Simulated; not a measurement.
Reaction (formal exchange of groups at the Al–B bond): `C[B]([GeH3])[AlH][F]` + `CF` → `[F][AlH][F]` + `C[B](C)[GeH3]`

Gas-phase electronic energies from the program, PBE0-D4/def2-TZVP geometries. CCSD(T)/CBS adds triple-zeta CCSD(T) − MP2 to the extrapolated MP2 energy (def2 sets, frozen cores). This one scheme is used for every species. Functionals use def2-TZVPP. For Ge outer-core shells are correlated without core-valence functions, which leaves a few kJ/mol of doubt a bond. Scalar relativity is left out up to krypton. Each species was taken in one conformer, which may not be the lowest.

`C[B]([GeH3])[AlH][F]`:

Z-matrix (Å, degrees):
```
C
B 1 1.556
H 1 1.092 2 116.9
H 1 1.093 2 116.0 3 132.2
H 1 1.107 2 101.5 3 -114.3
Ge 2 2.075 1 117.6 3 -156.6
Al 2 2.126 1 125.3 3 26.8
H 6 1.543 2 113.4 1 -139.9
H 6 1.543 2 113.9 1 -15.9
H 6 1.545 2 107.4 1 103.0
F 7 1.658 2 117.4 1 -97.5
H 7 1.588 2 127.2 1 85.5
```

`CF`:

Z-matrix (Å, degrees):
```
C
F 1 1.376
H 1 1.092 2 109.1
H 1 1.092 2 109.1 3 -120.0
H 1 1.092 2 109.1 3 120.0
```

`[F][AlH][F]`:

Cartesian coordinates in Å:
```
F -0.488 0.871 -1.279
Al -0.019 -0.024 0.012
F 1.428 0.320 0.700
H -0.921 -1.168 0.567
```

`C[B](C)[GeH3]`:

```xyz
13

C     0.214    1.130   -1.233
B     0.064    0.206    0.012
C     0.385    0.723    1.448
Ge   -0.573   -1.761   -0.220
H     0.540    0.623   -2.143
H    -0.807    1.484   -1.450
H     0.824    2.022   -1.064
H     0.313    1.809    1.554
H     1.447    0.471    1.604
H    -0.159    0.235    2.260
H    -1.897   -2.009    0.535
H    -0.800   -2.186   -1.686
H     0.450   -2.747    0.383
```

```csv
level,ΔE (kJ/mol),difference from CCSD(T)/CBS
LDA (SPW92),-308.4,13.4
r2SCAN-D4,-318.7,3.1
B97M-V,-319.9,1.9
r2SCAN0-D4,-320.7,1.1
BHLYP-D4,-315.8,6.0
B2PLYP,-320.4,1.4
revPBE,-293.5,28.3
r2SCANh,-319.5,2.3
r2SCAN0,-320.6,1.2
BHLYP,-317.3,4.5
LC-ωPBE,-313.3,8.5
MP2/def2-TZVPP,-336.1,-14.3
SCS-MP2/def2-TZVPP,-325.8,-4.0
CCSD/def2-TZVPP,-318.3,3.5
CCSD(T)/def2-TZVPP,-317.7,4.1
HF/CBS(def2),-314.9,6.9
CCSD(T)/CBS,-321.8,0
```

Largest T1 diagnostic among the species: 0.013.

From BLYP to BHLYP (50 % exact exchange), in def2-TZVPP and without D4, ΔE moves by −12.4 kJ/mol. Leaving LDA and LC-ωPBE aside and taking each functional with its dispersion term where it has one, the values, not all of them listed here, spread over 21.8 kJ/mol, from r2SCAN0-D4 to PBE-D4. LDA lies −10.2 kJ/mol from PBE without D4.

CCSD(T)/CBS has its own doubt, a few kJ/mol and more with outer-core shells, so smaller differences from it don't rank the levels.

Wall times of runs on species here (4 to 13 atoms): PBE-D4/def2-TZVPP single point (4 runs), 0.7 to 3.9 s each; PBE0-D4/def2-TZVPP single point (4 runs), 0.55 to 6 s each; r2SCAN0-D4/def2-TZVPP single point (4 runs), 1.2 to 8.5 s each; B97M-V/def2-TZVPP single point (4 runs), 2.6 to 15 s each; PBE0-D4/def2-TZVP relaxation (4 runs), 4.2 to 54 s each; PBE0-D4/def2-TZVP vibrational analysis (4 runs), 7.5 s to 4.2 min each. They ran on 2 to 4 threads of Arm Neoverse V1 (where recorded). Some hosts were shared, and the program was a development build.
